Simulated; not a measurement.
A set of 12 reactions (substitution), with CCSD(T)/CBS values in kJ/mol:

```json
{"reaction": "`CC/C(F)=C\\F` + `[NH2][SnH3]` → `CC[NH][SnH3]` + `F/C=C/F`", "ΔE": "60.2"}
{"reaction": "`[NH2][GaH][SiH2]C=O` + `COCCO` → `COCCOC=O` + `[NH2][GaH][SiH3]`", "ΔE": "-55.8"}
{"reaction": "`BC(O)O` + `OBCl` → `BC(O)OBCl` + H₂O", "ΔE": "13.3"}
{"reaction": "`CCCCCCCC` + CH₃OH → `CCCCOC` + `CCCC`", "ΔE": "25.9"}
{"reaction": "`COCC(=O)O` + H₂S → `O=C(O)CS` + CH₃OH", "ΔE": "-25.0"}
{"reaction": "`CCCCC(C)(C)C` + `[OH][Ga]([F])[Cl]` → `CC(C)(C)[O][Ga]([F])[Cl]` + `CCCC`", "ΔE": "21.5"}
{"reaction": "`C[Se][In]([F])[F]` + `CC(C)(C)O` → `COC(C)(C)C` + `[F][In]([F])[SeH]`", "ΔE": "44.4"}
{"reaction": "`C=CB(C)Cl` + `BN[SiH2][SiH3]` → `BN(C=C)[SiH2][SiH3]` + `CBCl`", "ΔE": "65.0"}
{"reaction": "`[SiH3]C[SiH](Cl)Cl` + `O=CO` → `O=COC[SiH3]` + `Cl[SiH2]Cl`", "ΔE": "121.7"}
{"reaction": "`CC(=S)CF` + HCl → `CC(=S)CCl` + H–F", "ΔE": "-25.5"}
{"reaction": "`CC[SiH2][SiH3]` + `B[SeH]` → `B[Se]CC` + `[SiH3][SiH3]`", "ΔE": "23.5"}
{"reaction": "`CO[SiH]1OC1=N` + `S[SiH2]S` → `CS[SiH2]S` + `N=C1O[SiH]1O`", "ΔE": "-47.6"}
```

Computed with an electronic-structure code on PBE0-D4/def2-TZVP structures; ΔE is electronic, products minus reactants. CBS: MP2 limit from def2 TZ/QZ plus the TZ coupled-cluster correction, frozen cores. This one scheme is used for every species. Double bonds are as drawn, so ΔE can hold a change between cis and trans. DFT in def2-TZVPP. B3LYP here is the variant with VWN-RPA as its local correlation; programs differ in this. Elements past krypton have def2 core potentials. For Ga, In, Se, Sn outer-core shells are correlated without core-valence functions, which leaves a few kJ/mol of doubt a bond. Scalar relativity is left out up to krypton. Each species was taken in one conformer, which may not be the lowest. Close contacts that the SMILES don't draw, and that count in the energies: O···B 1.66 Å in `BC(O)O`; O···B 1.70 Å in `BC(O)OBCl`.

(1) Give the mean, mean absolute and largest difference (level minus CCSD(T)/CBS, kJ/mol) for: r2SCAN-D4, PBE0-D4, B3LYP-D4, B2PLYP, PBE0, HF/def2-TZVPP, MP2/def2-TZVPP, SCS-MP2/def2-TZVPP, CCSD/def2-TZVPP, CCSD(T)/def2-TZVPP, HF/def2-QZVPP, MP2/def2-QZVPP, HF/CBS(def2), MP2/CBS(def2). (An estimate is asked.)

The largest T1 diagnostic in the set is 0.016, for `O=CO` (customary mark 0.02).

CCSD(T)/CBS is a level of theory with its own doubt, and the functionals carry their triple-zeta basis error, so these figures describe this set and don't rank the functionals.

Answers

(1) The program gave:
```
             level  mean  mean absolute  largest
         r2SCAN-D4   0.1            6.1     14.5
           PBE0-D4   0.1            3.7      7.3
          B3LYP-D4  -1.2            5.9    -12.2
            B2PLYP  -0.4            5.3     11.4
              PBE0   0.5            4.2     11.4
     HF/def2-TZVPP   0.1           11.2     26.7
    MP2/def2-TZVPP   0.0            3.7      7.2
SCS-MP2/def2-TZVPP  -0.5            1.9     -4.0
   CCSD/def2-TZVPP   0.7            3.4      9.6
CCSD(T)/def2-TZVPP   0.0            2.9      6.2
     HF/def2-QZVPP   0.0           11.0     26.5
    MP2/def2-QZVPP   0.0            4.4     -9.6
      HF/CBS(def2)   0.0           11.0     26.5
     MP2/CBS(def2)   0.0            5.1    -12.2
```

Wall-clock times of runs on species here (2 to 26 atoms): PBE0-D4/def2-TZVPP single point (46 runs), 0.15 to 12 s each on 2 to 6 threads, plus one NVIDIA H100 GPU for 7 of the runs; B3LYP-D4/def2-TZVPP single point (46 runs), 0.25 to 13 s each on 2 to 6 threads, plus one NVIDIA H100 GPU for 7 of the runs; CCSD(T)/def2-QZVPP single point (9 runs), 0.75 s to 8 min each on 2 threads, plus one NVIDIA H100 GPU for one of the runs; MP2/def2-QZVPP single point (37 runs), 3.5 to 50 s each on 2 to 6 threads, plus one NVIDIA H100 GPU for 9 of the runs; CCSD(T)/def2-TZVPP single point (46 runs), 0.25 s to 17 min each on 2 to 6 threads, plus one NVIDIA H100 GPU for 10 of the runs; PBE0-D4/def2-TZVP vibrational analysis (33 runs), 0.8 s to 4 min each on 2 to 4 threads, plus one NVIDIA H100 GPU for one of the runs. They ran on various AMD EPYC, Arm Neoverse and Intel Xeon processors (where recorded). Some hosts and some GPUs were shared, and the program was a development build.
